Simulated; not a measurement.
Isolated molecules relaxed with PBE0-D4/def2-TZVP; ΔE leaves out vibrations. CCSD(T)/CBS is the MP2 limit (def2-TZVPP, def2-QZVPP) plus CCSD(T) − MP2 in def2-TZVPP, frozen cores. For Ge, Se outer-core shells are correlated without core-valence functions, which leaves a few kJ/mol of doubt a bond. Scalar relativity is left out up to krypton. Each species was taken in one conformer, which may not be the lowest.

Reaction (germylene formation by 1,1-elimination): `[CH3][GeH2][CH]=[Se]` → `C=[Se]` + `[CH3][GeH]`

```tsv
level	ΔE (kcal/mol)
MP2/def2-QZVPP	43.8
SCS-MP2/def2-QZVPP	40.2
```

(1) What does CCSD(T)/CBS give? (An estimate is asked.)

Largest T1 diagnostic among the species: 0.015.

Results:

(1) Computed: +39.0 kcal/mol. The listed levels differ from it by 4.8, 1.2 kcal/mol.

From PBE to PBE0 (25 % exact exchange), in def2-TZVPP and without D4, ΔE moves by +2.6 kcal/mol. The D4 term adds +3.8 kcal/mol with B3LYP and +2.1 kcal/mol with PBE0; it sums over pairs of atoms, weighted by their polarisabilities, and B3LYP, whose exchange is more repulsive, gets the larger term. In def2-TZVPP, CCSD(T) changes the Hartree–Fock value by +9.0 kcal/mol (the triples alone add +1.4 kcal/mol) and MP2 changes it by +13.4 kcal/mol.

B3LYP here is the variant with VWN-RPA as its local correlation; programs differ in this.

CCSD(T)/CBS has its own doubt, a few kJ/mol and more with outer-core shells, so smaller differences from it don't rank the levels.

Wall-clock times of runs on species here (4 to 10 atoms): PBE0-D4/def2-TZVPP single point (3 runs), 0.55 to 4.1 s each on 2 to 4 threads; PBE0-D4/def2-TZVP vibrational analysis (2 runs), 11 to 30 s each on 2 to 4 threads; CCSD(T)/def2-TZVPP single point (3 runs), 3 s to 4.6 min each on 2 to 4 threads; MP2/def2-QZVPP single point, 41 s on 4 threads. They ran on AMD EPYC 7R13 or Arm Neoverse V1. The hosts were shared, and the program was a development build.
